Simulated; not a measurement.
System: C2H3F2, charge 0, multiplicity 2. It need not be the lowest isomer of its formula. 
Coordinates optimised at B3LYP-D3(BJ)/def2-TZVP:
SMILES: [CH2]C(F)F
```xyz
7

C      1.3722     0.0569     0.2737
C     -0.0995    -0.0259     0.3238
F     -0.6671     1.0911    -0.2380
F     -0.5476    -1.1179    -0.3777
H      1.8531     1.0183     0.3687
H      1.9543    -0.8515     0.2505
H     -0.5116    -0.1122     1.3373
```
Charge 0, spin multiplicity 2.

Atomisation energy built up term by term with the program (kcal/mol; UHF references for open shells; valence terms freeze the core; atomic spin-orbit terms are left out). Basis-set limits of correlation are two-point, X^-3; Hartree-Fock from the larger set (for Q and 5 zeta extrapolated as (X+1)exp(-9√X)).

```tsv
term	basis	kcal/mol
Hartree-Fock	CBS(cc-pVQZ,cc-pV5Z)	454.76
CCSD correlation	CBS(cc-pVQZ,cc-pV5Z)	159.03
(T)	CBS(cc-pVQZ,cc-pV5Z)	11.13
core correlation	cc-pwCVTZ	2.16
scalar relativity (X2C)	cc-pVTZ-DK against cc-pVTZ	-0.69
sum: De		626.4
```

(T) makes 1.8 % of the CCSD(T) atomisation energy; under 5 % is typical of single-reference molecules.
